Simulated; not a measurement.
Ideal-gas functions of BClH3NSi, SMILES `ClB1N[SiH2]1` at 500 K and 1 bar, from a frequency run at PBE0-D4/def2-TZVP.

Molar mass 91.38 g/mol, point group Cs (symmetry number 1), electronic degeneracy 1, moments of inertia 29.186, 232.86, 256.108 u Å². Harmonic wavenumbers (cm⁻¹, unscaled): 247, 257, 444, 561, 627, 657, 671, 744, 939, 976, 1026, 1439, 2220, 2229, 3598.

Use S(trans) = R[1.5 ln M + 2.5 ln T − 1.1517]; rotational temperatures θ = 24.2544 K / I; S(rot) = R[ln(√π/σ · √(T³/θAθBθC)) + 1.5]; for each mode x = 1.438777 ν̃/T, S = R[x/(eˣ − 1) − ln(1 − e⁻ˣ)] and H = RT x/(eˣ − 1); 1 cm⁻¹ = 0.0119627 kJ/mol; R = 8.31446 J/(mol·K).

Q: By hand: the entropy, in J/(mol·K).

A: Translation 175.9. Rotation: θ = 0.831, 0.1042, 0.0947 K, giving 114.7. Vibration, mode by mode: 11.33, 11.01, 6.82, 5.18, 4.45, 4.16, 4.03, 3.41, 2.19, 2.02, 1.80, 0.69, 0.10, 0.10, 0.00, in all 57.3. Electronic 0.0. Sum 347.9 J/(mol·K).

Q: By hand: H − E and G − E in kJ/mol, counted from the electronic energy.

A: Zero-point energy ½ × 16635 × 0.0119627 = 99.5; thermal vibration 17.4; translation, rotation and pV give 4 RT = 16.6. H − E = 133.5 kJ/mol, and G − E = 133.5 − 500 × 347.9/1000 = -40.4 kJ/mol.

Vibration gives 16 % of the entropy.

Wall times of runs on this molecule (7 atoms): PBE0-D4/def2-TZVP relaxation, 23 s; PBE0-D4/def2-TZVP vibrational analysis, 70 s. They ran on 2 threads of AMD EPYC 7B13. The hosts were shared with other jobs. The program was a development build.
